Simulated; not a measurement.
Someone meant to run MP2/STO-3G on C₃H₇Si, doublet, at a GFN2-xTB geometry.

Here is a job for the program.
Input:
```yaml
crystal:
  periodic: [false, false, false]
  atoms:
    - {symbol: C, position_ang: [0.07166054, -1.07389880, 0.75107332]}
    - {symbol: C, position_ang: [1.21647703, -0.21911639, 0.17752608]}
    - {symbol: Si, position_ang: [-0.07160241, 0.97363099, -0.59501866]}
    - {symbol: C, position_ang: [-1.14255145, -0.50388412, -0.00456330]}
    - {symbol: H, position_ang: [-0.03171157, -0.90288341, 1.82284416]}
    - {symbol: H, position_ang: [0.21309311, -2.14337808, 0.59131516]}
    - {symbol: H, position_ang: [1.82583574, -0.77478368, -0.53242339]}
    - {symbol: H, position_ang: [1.88638902, 0.18932069, 0.93237250]}
    - {symbol: H, position_ang: [-0.27982443, 2.23653886, 0.12751811]}
    - {symbol: H, position_ang: [-1.99632117, -0.27937673, 0.63267274]}
    - {symbol: H, position_ang: [-1.48854371, -1.17487564, -0.78825468]}
basis:
  gaussian:
    orbitals: STO-3G
total_charge: 1
magnetization: {spin_polarized: true, initial_magnetization: 1}
correlation: {method: mp2}
```

The log (banner, timings and long lists left out):

```
Error: a molecule whose nuclei and cores have a total charge of 39 cannot have a net charge of 1 together with 1 unpaired electrons
```

**Question.** Find the mistake and give the fix.

**Answer.** The charge was typed as 1. The program stops before any SCF cycle: `Error: a molecule whose nuclei and cores have a total charge of 39 cannot have a net charge of 1 together with 1 unpaired electrons`. Mend: total_charge 0.
```diff
     orbitals: STO-3G
-total_charge: 1
 magnetization: {spin_polarized: true, initial_magnetization: 1}
```
The mended run converges to -402.03218 Eh.
